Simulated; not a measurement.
Reading a saddle point

A first-order saddle point of CH$_{6}$BClO$_{2}$, closed shell, PBE0-D4/def2-TZVP, with one imaginary mode of 845i cm⁻¹:

B1  (-0.407, 0.373, 0.185)
Cl2  (1.138, 1.728, -0.888)
O3  (-1.498, 0.443, -0.630)
O4  (-0.434, 0.684, 1.505)
H5  (0.930, 0.153, -0.389)
C6  (0.608, -1.066, -0.015)
H7  (-1.287, 0.575, -1.557)
H8  (-1.060, 1.388, 1.694)
H9  (0.696, -1.513, -1.004)
H10  (-0.200, -1.574, 0.519)
H11  (1.514, -1.192, 0.578)
(Å)

Basis: def2-TZVPP and def2-QZVPP; cores frozen in the correlated methods. Extrapolation: Hartree–Fock as exp(−7.88 √X), correlation as X^−2.97.

(1) Which contacts change along the imaginary mode, and what lies on either side? (A judgement: the text doesn't fix the answer.)

(2) Which side is lower, and how far does the saddle lie above each? (Judge from chemistry; the value comes from the calculation.)

T1 diagnostic: at most 0.012.

Results:

(1) Computed: The step is BH₂ClO₂ ([OH][B]([OH])[Cl]) + CH₄ → CH₅BO₂ ([CH3][B]([OH])[OH]) + HCl, with the molecules in contact on both sides. Shortening one way: B1–C6, Cl2–H5; lengthening the same way: B1–Cl2, H5–C6.
| pair | one side (Å) | saddle (Å) | other side (Å) |
| --- | --- | --- | --- |
| B1–C6 | 3.54 | 1.77 | 1.57 |
| Cl2–H5 | 3.30 | 1.66 | 1.30 |
| B1–Cl2 | 1.77 | 2.32 | 4.03 |
| H5–C6 | 1.09 | 1.32 | 3.18 |

(2) The calculation gives: The side with B1–Cl2, H5–C6 short is lower by 63.4 kJ/mol; the saddle lies 242.0 kJ/mol above it and 178.6 kJ/mol above the other (CCSD(T) at an estimated basis limit (MP2 extrapolated from triple and quadruple zeta, plus CCSD(T) − MP2 in triple zeta); electronic energies).

Labels in which every atom is bracketed show which atoms are joined, not bond orders.

For scale, one of the runs: CCSD(T)/def2-TZVPP, 250 basis functions, launched by `dft run in.yaml --threads 8 --pin off --events-out ev --progress --plain --max-ram 19148MiB`. The run took 100 s on 8 CPU threads of an Arm Neoverse V1 (shared host), with 5.6 GiB of host memory at its peak.
